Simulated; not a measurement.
Reactions of C4H10O, SMILES `CCC(C)O`.

Gas-phase electronic energies from the program, PBE0-D4/def2-TZVP geometries. CBS: MP2 limit from def2 TZ/QZ plus the TZ coupled-cluster correction, frozen cores. This one scheme is used for every species, atoms too. Functionals use def2-TZVPP. No spin–orbit coupling; open shells (•) take unrestricted orbitals. Spin–orbit coupling would lower the free atoms: a little for C, O. Each species was taken in one conformer, which may not be the lowest.

```csv
reaction,CCSD(T)/CBS(def2) (kJ/mol)
`CCC(C)O` → `CC(C)CO`,10
`CCC(C)O` + `[OH][AlH][CH2]F` → `C[O][AlH][CH2]F` + `CCCO`,79
`CCC(C)O` + `OC(F)(F)F` → `CCOC(F)(F)F` + `CCO`,46
`CCC(C)O` + H–F → `CC(O)CF` + CH₄,?
`CCC(C)O` + HCl → `CCC(O)Cl` + CH₄,0
`CCC(C)O` → 4 C• + 10 H• + O•,5872
`CCC(C)O` → `CCOCC`,48
`CCC(C)O` → `C[CH]CC`• + `[OH]`•,?
```

Question: Fill in the missing values. (Estimate.)

Answer: the program gave: `CCC(C)O` + H–F → `CC(O)CF` + CH₄: +32.5 kJ/mol; `CCC(C)O` → `C[CH]CC`• + `[OH]`•: +425.5 kJ/mol.

Largest T1 diagnostic: 0.012, for `C[O][AlH][CH2]F`.

Wall times of runs on species here: PBE0-D4/def2-TZVP vibrational analysis (14 runs), 1.2 s to 2.9 min each. They ran on 2 to 4 threads of various AMD EPYC, Arm Neoverse and Intel Xeon processors (where recorded), plus one NVIDIA H100 GPU for one of the runs. Some shared hosts and GPUs; development build.
